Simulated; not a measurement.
The numbers below are computed, except where a source is named.
Se9+, 25 electrons, occupied as [Ar] 3d7 (the NIST ground configuration). Level of theory: scalar-relativistic Kohn-Sham, PBE, spin-unpolarised, spherical densities, finite nucleus; Fermi nuclear charge, rms radius 4.14 fm (a radial shooting solver on a logarithmic mesh with Libxc functionals).

Local quantities along the radius. ELF = 1/(1 + alpha^2) is the electron localisation function; alpha = (tau - tau_W)/tau_unif compares the Pauli kinetic energy density with that of the uniform gas; -r V(r) is the screened charge that the Kohn-Sham potential presents (atomic units); s = |grad rho|/(2 (3 pi^2)^(1/3) rho^(4/3)) is the reduced gradient; r v_xc is r times the local exchange-correlation potential (hartree bohr). tau is taken from the large components.

r (bohr)	ELF	alpha	-r V(r)	s	r v_xc
0.003585	1.000	0.02107	33.55	0.4754	-0.1399
0.00463	0.999	0.02289	33.41	0.4667	-0.1656
0.005934	0.999	0.02563	33.23	0.4652	-0.1961
0.007665	0.999	0.03000	32.99	0.4711	-0.2337
0.009901	0.999	0.03696	32.69	0.4851	-0.2775
0.01269	0.998	0.04810	32.32	0.5076	-0.3251
0.01639	0.995	0.06831	31.84	0.5423	-0.3775
0.02117	0.989	0.1071	31.25	0.5910	-0.4297
0.02713	0.967	0.1849	30.54	0.6524	-0.4745
0.03505	0.883	0.3645	29.66	0.7220	-0.5089
0.04527	0.633	0.7613	28.61	0.7568	-0.5287
0.05801	0.356	1.346	27.41	0.6648	-0.5383
0.07494	0.312	1.485	25.98	0.4287	-0.5719
0.0968	0.522	0.9573	24.41	0.2928	-0.6934
0.124	0.744	0.5873	22.73	0.3432	-0.8177
0.1602	0.790	0.5158	20.82	0.4918	-0.8809
0.207	0.582	0.8481	18.81	0.6526	-0.8555
0.2652	0.251	1.728	16.80	0.5681	-0.7862
0.3426	0.347	1.373	14.86	0.2454	-0.8904
0.4426	0.692	0.6671	13.08	0.2840	-1.082
0.5717	0.788	0.5192	11.56	0.5068	-1.132
0.7326	0.702	0.6510	10.52	0.8557	-1.004
0.9464	0.393	1.244	9.860	1.554	-0.7353
1.222	0.073	3.566	9.575	3.206	-0.5573
1.567	0.005	14.74	9.403	7.802	-0.4012
2.024	0.000	102.5	9.175	25.37	-0.1752
2.614	0.000	1344	9.050	117.2	-0.04975

On this mesh the ELF has minima near r = 0.066, 0.30 bohr, which separate the shells, and maxima near 0.14 (0.79), 0.57 (0.79).

Self-consistent cycle (total energy in hartree, residual of the potential): 1: -2382.042119, 2e+01; 2: -2393.307122, 1e+01; 3: -2399.600594, 7e-01; 4: -2399.683458, 5e-01; 5: -2399.690190, 3e-02; 6: -2399.690295, 3e-03; 7: -2399.690307, 6e-04; 8: -2399.690308, 1e-05; 9: -2399.690308, 1e-05; 10: -2399.690308, 1e-05; 11: -2399.690308, 8e-06; 12: -2399.690308, 3e-07; 13: -2399.690308, 1e-08; 14: -2399.690308, 3e-09.

The run behind this took 0.1 s (wall time) on one thread (processor not recorded).
